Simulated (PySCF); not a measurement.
Compound: Nb(C5H4Me)2I2, C12H14I2Nb (doublet state).
Geometry (PBE0-D3(BJ)/def2-SVP, Å), atoms numbered from 1 in this order:
```xyz
29
C12H14I2Nb angstrom
Nb     0.0159   -0.0048    0.0004
C      0.3524    0.3474    2.3994
C      1.6688    0.4661    3.0873
C     -0.4544    1.4075    1.8817
C     -1.6744    0.8562    1.4288
C     -1.6336   -0.5507    1.6515
C     -0.3977   -0.8526    2.2580
H      2.3247   -0.3748    2.8191
H      1.5175    0.4535    4.1790
H      2.1789    1.3978    2.8134
H     -0.1698    2.4576    1.8506
H     -2.5069    1.4124    1.0029
H     -2.4202   -1.2681    1.4252
H     -0.0591   -1.8421    2.5556
C      0.1974   -0.4214   -2.4026
C      1.4260   -0.8626   -3.1214
C     -0.8368   -1.2490   -1.8650
C     -1.8694   -0.4127   -1.3839
C     -1.4849    0.9408   -1.6117
C     -0.2281    0.9273   -2.2486
H      2.2781   -0.2150   -2.8695
H      1.2568   -0.8072   -4.2092
H      1.6910   -1.8943   -2.8595
H     -0.8224   -2.3370   -1.8356
H     -2.8037   -0.7459   -0.9368
H     -2.0645    1.8298   -1.3705
H      0.3395    1.8030   -2.5538
I      2.2657    1.6842   -0.2346
I      1.7936   -2.1874    0.1804
```

Theory: PBE0-D3(BJ)/def2-SVP geometry optimisation, gas phase, def2 core potentials past Kr (PySCF 2.14.0).

Masses are those of the commonest isotopes; rigid-rotor values at the optimised geometry. The values belong to one conformer.

Question: What are A, B and C (cm⁻¹)?

Answer: Ia = 1687.17, Ib = 1889.78, Ic = 1994.29 u·Å²; 505379 MHz·u·Å²/I gives 299.5, 267.4 and 253.4 MHz, that is A = 0.00999, B = 0.00892, C = 0.00845 cm⁻¹.

Question: Classify the top.

Answer: An asymmetric top. Ray's parameter κ = (2B − A − C)/(A − C) = -0.392; −1 is the prolate and +1 the oblate limit.

Question: What does the inertial defect say?

Answer: Not planar: Δ = Ic − Ia − Ib = -1582.65 u·Å². For a rigid frame Δ = −2 Σ m c², so Σ m c² = 791.33 u·Å² lies off the ab plane: 94.77 from hydrogen and 696.56 from heavier atoms. The atom farthest from that plane is 4.22 Å away.

Question: Give the other two planar moments, Paa and Pbb, and the rms extents of the mass along the axes.

Answer: Paa = Σ m a² = (Ib + Ic − Ia)/2 = 1098.45 and Pbb = Σ m b² = (Ia + Ic − Ib)/2 = 895.84 u·Å². With the mass M = 504.82 u, the rms extents √(P/M) along a, b and c are 1.48, 1.33, 1.25 Å.

Question: List the rotational levels J(Ka,Kc) to J = 4 (cm⁻¹).

Answer: Above 0(0,0):
J = 1: 1(0,1) 0.0174, 1(1,1) 0.0184, 1(1,0) 0.0189
J = 2: 2(0,2) 0.0520, 2(1,2) 0.0527, 2(1,1) 0.0541, 2(2,1) 0.0573, 2(2,0) 0.0575
J = 3: 3(0,3) 0.1037, 3(1,3) 0.1041, 3(1,2) 0.1069, 3(2,2) 0.1095, 3(2,1) 0.1100, 3(3,1) 0.1161, 3(3,0) 0.1161
J = 4: 4(0,4) 0.1723, 4(1,4) 0.1724, 4(1,3) 0.1770, 4(2,3) 0.1789, 4(2,2) 0.1803, 4(3,2) 0.1857, 4(3,1) 0.1859, 4(4,1) 0.1947, 4(4,0) 0.1947
Those of J = 1 are B + C, A + C and A + B.

Question: Which types of transition are allowed, and where do some lines up to J = 5 fall?

Answer: The dipole components are |μa| = 0.00 D, |μb| = 6.23 D, |μc| = 0.00 D; the symmetry axis of this C2 structure is b, so μa and μc vanish by symmetry and there are no a-type or c-type lines. Some lines, for components of 0.1 D or more:

```
type  branch         J(Ka,Kc)   MHz  lower level (cm⁻¹)
   b       Q  5(5,0) ← 5(4,1)   344               0.282
   b       Q  5(5,1) ← 5(4,2)   345               0.282
   b       R  2(0,2) ← 1(1,1)  1006               0.018
   b       R  2(1,2) ← 1(0,1)  1060               0.017
   b       R  2(2,1) ← 1(1,0)  1152               0.019
   b       R  2(2,0) ← 1(1,1)  1170               0.018
   b       R  3(1,3) ← 2(0,2)  1561               0.052
   b       R  3(2,2) ← 2(1,1)  1659               0.054
   b       R  3(2,1) ← 2(1,2)  1718               0.053
   b       R  3(3,1) ← 2(2,0)  1757               0.057
   b       R  3(3,0) ← 2(2,1)  1761               0.057
   b       R  4(2,2) ← 3(3,1)  1927               0.116
   b       R  4(1,3) ← 3(2,2)  2024               0.109
   b       R  4(1,4) ← 3(0,3)  2061               0.104
   b       R  4(2,3) ← 3(1,2)  2158               0.107
   b       R  4(3,2) ← 3(2,1)  2270               0.110
   b       R  4(2,2) ← 3(1,3)  2286               0.104
   b       R  4(3,1) ← 3(2,2)  2291               0.109
   b       R  4(4,0) ← 3(3,1)  2358               0.116
   b       R  5(3,2) ← 4(4,1)  2358               0.195
   b       R  5(2,3) ← 4(3,2)  2476               0.186
   b       R  5(0,5) ← 4(1,4)  2556               0.172
   b       R  5(1,4) ← 4(2,3)  2560               0.179
   b       R  5(1,5) ← 4(0,4)  2564               0.172
   b       R  5(2,4) ← 4(1,3)  2653               0.177
   b       R  5(4,1) ← 4(3,2)  2882               0.186
   b       R  5(5,1) ← 4(4,0)  2957               0.195
   b       R  5(5,0) ← 4(4,1)  2957               0.195
```

Question: Estimate the classical rotational partition function at 10 K, 50 K and 298.15 K.

Answer: Point group C2, symmetry number σ = 2; q = (√π/σ)·√((kT/h)³/(ABC)), k/h = 20836.6 MHz/K: 18700 at 10 K, 209000 at 50 K, 3050000 at 298.15 K.

For this open shell read J as N, the rotation without spin; fine and hyperfine splittings come on top. Not checked by PBE0-D3(BJ)/def2-SVP frequencies. ⟨S²⟩ = 0.758 (exact for a doublet: 0.75). No vibrational averaging or centrifugal distortion is included, and the geometry carries the error of its method. A rigid rotor knows nothing of internal rotation, which can split or shift real lines. Quadrupole hyperfine structure (127I) is left out.

Time: 85 min; peak memory 2.1 GiB. Hardware: one thread, Arm Neoverse V1 (aarch64), no GPU (shared host). This is the geometry optimisation.
